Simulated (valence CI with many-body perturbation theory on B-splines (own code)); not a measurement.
# E1 transitions of Mc⁸³⁺

Method: valence CI with perturbative core correlation (CI+MBPT): four valence electrons over a frozen Dirac-Fock core [Ar] 3d10, radial functions for each j: 11 s, 11 p, 9 d, 7 f, 5 g, 2 h, 1 i, with the one-electron correlation potential Σ1, the two-electron term Σ2, the three-electron term Σ3, Breit, model QED; selected CI, second order for the rest (own B-spline code, finite nucleus).

No measured spectrum was set against this ion. As an estimate, large intervals hold to a few tenths of a per cent, small ones and those within an open d or f shell to about a per cent. The start configuration was taken from a lighter ion of the sequence.

Lines 151 to 200 of 238 in falling wavelength, among levels below 24911 × 10³ cm⁻¹, chosen from the strongest by gf and those to the six lowest levels. Wavelengths and rates use the calculated energies. Electric multipoles are in the length gauge, E1 and E2 with the static RPA response of the core. Weak lines are less certain than strong ones. Lines between different terms over intervals too small for the method are left out, as are lines whose strength nearly cancels. The highest levels of a list are the least certain.

Levels are named by their leading jj configuration (3d3/2^4 stands for four electrons in 3d with j = 3/2), which in mixed levels can hold well under half, so a name can repeat and another be missing. Letters in brackets count levels of one name in rising energy.

```
λ vac (Å)                           Upper                   Lower   A (s⁻¹)  log gf  Branch %
    8.978  (4s 4p1/2 4p3/2 4d3/2) J=1 [a]  (4s 4p1/2^2 4p3/2) J=1  1.73e+09   -4.20       0.1
    8.974  (4s 4p1/2 4p3/2 4d3/2) J=0 [a]  (4s 4p1/2^2 4p3/2) J=1  5.10e+12   -1.21      97.5
    8.971  (4s 4p1/2 4p3/2 4d3/2) J=2 [a]  (4s 4p1/2^2 4p3/2) J=1  2.37e+12   -0.84      28.2
    8.936  (4s 4p1/2 4p3/2 4d3/2) J=1 [d]  (4s^2 4p1/2 4d3/2) J=2  5.00e+11   -1.75       0.5
    8.924  (4s 4p1/2 4p3/2 4d3/2) J=2 [d]  (4s^2 4p1/2 4d3/2) J=2  5.50e+12   -0.48       5.5
    8.819  (4s 4p1/2 4p3/2 4d3/2) J=1 [a]  (4s 4p1/2^2 4p3/2) J=2  5.51e+11   -1.71      46.9
    8.813  (4s 4p1/2 4p3/2 4d3/2) J=2 [a]  (4s 4p1/2^2 4p3/2) J=2  4.16e+12   -0.62      49.4
    8.783          (4s 4p1/2 4d3/2^2) J=2  (4s 4p1/2^2 4d3/2) J=1  1.85e+13    0.03      98.9
    8.779  (4s 4p1/2 4p3/2 4d3/2) J=3 [a]  (4s 4p1/2^2 4p3/2) J=2  8.82e+11   -1.15      44.2
    8.753  (4s 4p1/2 4p3/2 4d3/2) J=2 [b]  (4s 4p1/2^2 4p3/2) J=1  5.41e+11   -1.51       1.6
    8.720          (4s 4p1/2 4d3/2^2) J=3  (4s 4p1/2^2 4d3/2) J=2  1.86e+13    0.17      98.6
    8.710  (4s 4p1/2 4p3/2 4d3/2) J=1 [b]  (4s 4p1/2^2 4p3/2) J=1  1.76e+12   -1.22       3.4
    8.691  (4s 4p1/2 4p3/2 4d3/2) J=2 [c]  (4s 4p1/2^2 4p3/2) J=1  2.02e+11   -1.94       0.3
    8.685  (4s 4p1/2 4p3/2 4d3/2) J=1 [c]  (4s 4p1/2^2 4p3/2) J=1  1.61e+10   -3.26       0.0
    8.655          (4s^2 4p3/2 4f5/2) J=3  (4s^2 4p1/2 4d5/2) J=3  1.50e+13    0.07      52.9
    8.650              (4s^2 4d3/2^2) J=2  (4s^2 4p1/2 4d3/2) J=1  6.50e+13    0.56      54.8
    8.642          (4s^2 4p3/2 4f5/2) J=4  (4s^2 4p1/2 4d5/2) J=3  3.32e+13    0.52      99.5
    8.639          (4s^2 4p3/2 4f5/2) J=3  (4s^2 4p1/2 4d5/2) J=2  1.25e+13   -0.01      44.0
    8.602  (4s 4p1/2 4p3/2 4d3/2) J=2 [b]  (4s 4p1/2^2 4p3/2) J=2  7.43e+12   -0.39      21.8
    8.593          (4s^2 4p3/2 4f5/2) J=2  (4s^2 4p1/2 4d5/2) J=3  7.18e+12   -0.40      23.3
    8.580          (4s^2 4p3/2 4d3/2) J=2  (4s^2 4p1/2 4p3/2) J=2  4.22e+13    0.37      59.8
    8.577          (4s^2 4p3/2 4f5/2) J=2  (4s^2 4p1/2 4d5/2) J=2  2.20e+13    0.08      71.4
    8.575  (4s 4p1/2 4p3/2 4d3/2) J=3 [b]  (4s 4p1/2^2 4p3/2) J=2  2.25e+13    0.24      46.0
    8.566          (4s^2 4p3/2 4d3/2) J=3  (4s^2 4p1/2 4p3/2) J=2  4.55e+13    0.54      99.9
    8.561  (4s 4p1/2 4p3/2 4d3/2) J=1 [b]  (4s 4p1/2^2 4p3/2) J=2  2.29e+13   -0.12      44.6
    8.556          (4s^2 4p3/2 4d3/2) J=1  (4s^2 4p1/2 4p3/2) J=2  7.26e+12   -0.62      12.2
    8.544              (4s^2 4d3/2^2) J=0  (4s^2 4p1/2 4d3/2) J=1  1.20e+14    0.12      99.9
    8.542  (4s 4p1/2 4p3/2 4d3/2) J=2 [c]  (4s 4p1/2^2 4p3/2) J=2  6.02e+13    0.52      92.5
    8.541  (4s 4p1/2 4p3/2 4d3/2) J=1 [d]  (4s 4p1/2^2 4p3/2) J=1  7.60e+13    0.40      74.2
    8.540          (4s^2 4p3/2 4d3/2) J=2  (4s^2 4p1/2 4p3/2) J=1  2.83e+13    0.19      40.1
    8.536  (4s 4p1/2 4p3/2 4d3/2) J=1 [c]  (4s 4p1/2^2 4p3/2) J=2  3.09e+13    0.01      59.1
    8.535  (4s 4p1/2 4p3/2 4d3/2) J=3 [c]  (4s 4p1/2^2 4p3/2) J=2  3.20e+13    0.39      60.8
    8.529  (4s 4p1/2 4p3/2 4d3/2) J=2 [d]  (4s 4p1/2^2 4p3/2) J=1  4.53e+13    0.39      45.3
    8.517          (4s^2 4p3/2 4d3/2) J=0  (4s^2 4p1/2 4p3/2) J=1  5.65e+13   -0.21     100.0
    8.516          (4s^2 4p3/2 4d3/2) J=1  (4s^2 4p1/2 4p3/2) J=1  5.20e+13    0.23      87.6
    8.512  (4s 4p1/2 4p3/2 4d3/2) J=0 [b]  (4s 4p1/2^2 4p3/2) J=1  5.97e+13   -0.19      64.6
    8.506          (4s^2 4p1/2 4d3/2) J=1      (4s^2 4p1/2^2) J=0  7.94e+13    0.41      99.9
    8.436              (4s^2 4d3/2^2) J=2  (4s^2 4p1/2 4d3/2) J=2  5.34e+13    0.45      45.1
    8.397  (4s 4p1/2 4p3/2 4d3/2) J=1 [d]  (4s 4p1/2^2 4p3/2) J=2  5.17e+11   -1.79       0.5
    8.386  (4s 4p1/2 4p3/2 4d3/2) J=2 [d]  (4s 4p1/2^2 4p3/2) J=2  3.17e+12   -0.78       3.2
    8.113  (4s 4p1/2 4p3/2 4d5/2) J=2 [a]  (4s^2 4p1/2 4d3/2) J=2  3.56e+10   -2.76       0.4
    8.082              (4s^2 4d3/2^2) J=2  (4s 4p1/2^2 4p3/2) J=1  2.79e+10   -2.86       0.0
    8.020  (4s 4p1/2 4p3/2 4d5/2) J=3 [b]  (4s^2 4p1/2 4d3/2) J=2  1.56e+09   -3.98       0.0
    8.007  (4s 4p1/2 4p3/2 4d5/2) J=1 [a]  (4s^2 4p1/2 4d3/2) J=2  1.01e+11   -2.54       2.9
    7.984  (4s 4p1/2 4p3/2 4d5/2) J=2 [b]  (4s^2 4p1/2 4d3/2) J=2  4.09e+11   -1.71       4.0
    7.959  (4s 4p1/2 4p3/2 4d5/2) J=3 [c]  (4s^2 4p1/2 4d3/2) J=2  3.17e+09   -3.68       0.0
    7.953              (4s^2 4d3/2^2) J=2  (4s 4p1/2^2 4p3/2) J=2  3.10e+09   -3.83       0.0
    7.929  (4s 4p1/2 4p3/2 4d5/2) J=1 [b]  (4s^2 4p1/2 4d3/2) J=2  5.84e+09   -3.78       0.0
    7.870  (4s 4p1/2 4p3/2 4d5/2) J=1 [c]  (4s^2 4p1/2 4d3/2) J=2  2.77e+10   -3.11       0.2
    7.858  (4s 4p1/2 4p3/2 4d5/2) J=2 [c]  (4s^2 4p1/2 4d3/2) J=2  6.15e+09   -3.55       0.0
```

The calculation behind this needed 6 min of wall time on one thread of Intel Xeon Platinum 8488C (Sapphire Rapids). The host was shared, so the time is rough.
